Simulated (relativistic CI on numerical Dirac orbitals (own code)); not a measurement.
# Slater and spin-orbit integrals, Am⁶³⁺

These numbers are calculated, not measured: Dirac-Coulomb-Breit CI, KLI orbitals optimised for each configuration, model QED (radiative potential, 1s self-energy scaled to tabulated hydrogen-like ionisation energies), unscaled Slater integrals (own radial code, finite nucleus).

Slater integrals F^k, G^k are unscaled and averaged over j, outside the closed core [Ar] 3d10; ζ comes from projecting the Hamiltonian with its Breit term on Σ l·s of the shell.

- 4s2 4p2: F^2(4p,4p) = 351760, ζ(4p) = 2.0113e+06 cm⁻¹; <r>(4p) = 0.2844, <r^2>(4p) = 0.09206 (bohr units).
- 4s2 4p 4d: ζ(4p) = 2.0131e+06, F^2(4p,4d) = 348550, G^1(4p,4d) = 425420, G^3(4p,4d) = 273850, ζ(4d) = 242000 cm⁻¹; <r>(4p) = 0.2845, <r^2>(4p) = 0.0921, <r>(4d) = 0.2821, <r^2>(4d) = 0.09122 (bohr units).
- 4s 4p3: F^2(4p,4p) = 351750, G^1(4s,4p) = 459720, ζ(4p) = 2.0103e+06 cm⁻¹; <r>(4s) = 0.2734, <r^2>(4s) = 0.08442, <r>(4p) = 0.2844, <r^2>(4p) = 0.09206 (bohr units).

Averages of the first 10 configurations, taken without configuration mixing, which lowers the lowest level and can move excited configurations by several eV; other configurations of the list can lie among them:

| Configuration | Parity | States | Average energy above the lowest level (eV) |
| --- | --- | --- | --- |
| 4s2 4p2 | even | 15 | 498.1 |
| 4s2 4p 4d | odd | 60 | 905.4 |
| 4s 4p3 | odd | 40 | 907.8 |
| 4s2 4d2 | even | 45 | 1317.4 |
| 4p4 | even | 15 | 1333.4 |
| 4s2 4p 4f | even | 84 | 1200.6 |
| 4s 4p2 4d | even | 300 | 1308.3 |
| 4s2 4f2 | even | 91 | 1905.2 |
| 4s 4p2 4f | odd | 420 | 1603.7 |
| 4p2 4d2 | even | 675 | 2125.2 |

The run behind this took 1 s on one thread (processor not recorded).
